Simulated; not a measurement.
Question: The mean radii <r> (bohr) of the occupied orbitals of an atom or ion are listed with their occupations. Method: Dirac Kohn-Sham, PBEsol, spin-unpolarised, spherical densities, point nucleus; computed with a radial shooting solver on a logarithmic mesh with Libxc functionals.

| orbital | occ. | <r> |
|---|---|---|
| 1s1/2 | 2 | 0.01364 |
| 2s1/2 | 2 | 0.05650 |
| 2p1/2 | 2 | 0.04577 |
| 2p3/2 | 4 | 0.05600 |
| 3s1/2 | 2 | 0.1471 |
| 3p1/2 | 2 | 0.1383 |
| 3p3/2 | 4 | 0.1567 |
| 3d3/2 | 4 | 0.1351 |
| 3d5/2 | 6 | 0.1405 |
| 4s1/2 | 2 | 0.3200 |
| 4p1/2 | 2 | 0.3184 |
| 4p3/2 | 4 | 0.3550 |
| 4d3/2 | 4 | 0.3517 |
| 4d5/2 | 6 | 0.3627 |
| 4f5/2 | 6 | 0.3521 |
| 4f7/2 | 8 | 0.3575 |
| 5s1/2 | 2 | 0.6675 |
| 5p1/2 | 2 | 0.6948 |
| 5p3/2 | 4 | 0.7742 |
| 5d3/2 | 4 | 0.8684 |
| 5d5/2 | 6 | 0.8966 |
| 6s1/2 | 2 | 1.468 |
| 6p1/2 | 2 | 1.631 |
| 6p3/2 | 4 | 1.844 |
| 5f5/2 | 1.28571 | 1.398 |
| 5f7/2 | 1.71429 | 1.432 |

Name the element and its charge. Open shells, if any, are shared by 2j + 1.

Answer: Z = 92, uranium, charge +3: U3+ in [Rn] 5f3. The 1s radius gives Z: for a bare nucleus <r> = (2 gamma + 1)/(2Z) with gamma = sqrt(1 - (Z/c)^2), 0.01349 bohr for Z = 92, and screening makes it slightly larger (0.01364 here). The occupations add up to 89, and the charge is Z minus that.

Run time: the calculation behind this took 0.31 s on one thread (processor not recorded).
